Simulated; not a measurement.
Pr4+, 55 electrons, occupied as [Xe] 4f1. Calculated with a radial shooting solver on a logarithmic mesh with Libxc functionals: scalar-relativistic Kohn-Sham, BLYP, spin-polarised, spherical densities, point nucleus; open shells are filled with parallel spins first (spin-orbit coupling, left out, can overturn this in heavy ions).

Normalised radial functions P(r) = r R(r), r in bohr:

r           5p up  5p down
0.001287   0.0012   0.0012
0.001475   0.0016   0.0016
0.00169    0.0020   0.0020
0.001952   0.0025   0.0025
0.002236   0.0032   0.0032
0.002562   0.0041   0.0040
0.002935   0.0051   0.0051
0.003389   0.0066   0.0065
0.003883   0.0083   0.0082
0.004449   0.0105   0.0104
0.005138   0.0134   0.0133
0.005886   0.0168   0.0167
0.006744   0.0211   0.0210
0.007726   0.0264   0.0262
0.008923   0.0333   0.0331
0.01022    0.0413   0.0411
0.01171    0.0510   0.0508
0.01342    0.0626   0.0623
0.0155     0.0772   0.0768
0.01775    0.0931   0.0926
0.02034    0.1113   0.1107
0.0233     0.1313   0.1306
0.02691    0.1541   0.1532
0.03083    0.1759   0.1750
0.03533    0.1967   0.1956
0.0408     0.2151   0.2139
0.04674    0.2262   0.2250
0.05355    0.2279   0.2267
0.06135    0.2166   0.2155
0.07085    0.1867   0.1857
0.08118    0.1389   0.1381
0.093      0.0715   0.0711
0.1066    -0.0128  -0.0128
0.1231    -0.1133  -0.1127
0.141     -0.2070  -0.2059
0.1615    -0.2842  -0.2826
0.1865    -0.3288  -0.3270
0.2137    -0.3193  -0.3176
0.2448    -0.2498  -0.2484
0.2805    -0.1216  -0.1209
0.324      0.0609   0.0607
0.3712     0.2461   0.2448
0.4252     0.4030   0.4009
0.4872     0.4904   0.4879
0.5626     0.4724   0.4702
0.6446     0.3396   0.3383
0.7385     0.1102   0.1104
0.8461    -0.1771  -0.1752
0.9771    -0.4867  -0.4833
1.119     -0.7298  -0.7258
1.283     -0.8844  -0.8811
1.481     -0.9307  -0.9291
1.697     -0.8687  -0.8692
1.944     -0.7310  -0.7332
2.228     -0.5557  -0.5589
2.572     -0.3712  -0.3745
2.947     -0.2264  -0.2292
3.377     -0.1223  -0.1242
3.869     -0.0572  -0.0584
4.468     -0.0214  -0.0219
5.119     -0.0070  -0.0072

5p up: eigenvalue -61.276 eV, 3 radial nodes at r = 0.105, 0.310, 0.780 bohr, <r> = 1.61 bohr, 90 % of the charge inside 2.31 bohr. 5p down: eigenvalue -60.925 eV, 3 radial nodes at r = 0.105, 0.310, 0.780 bohr, <r> = 1.61 bohr, 90 % of the charge inside 2.32 bohr.

Run time: the run behind this needed 0.32 s of wall time on one thread (processor not recorded).
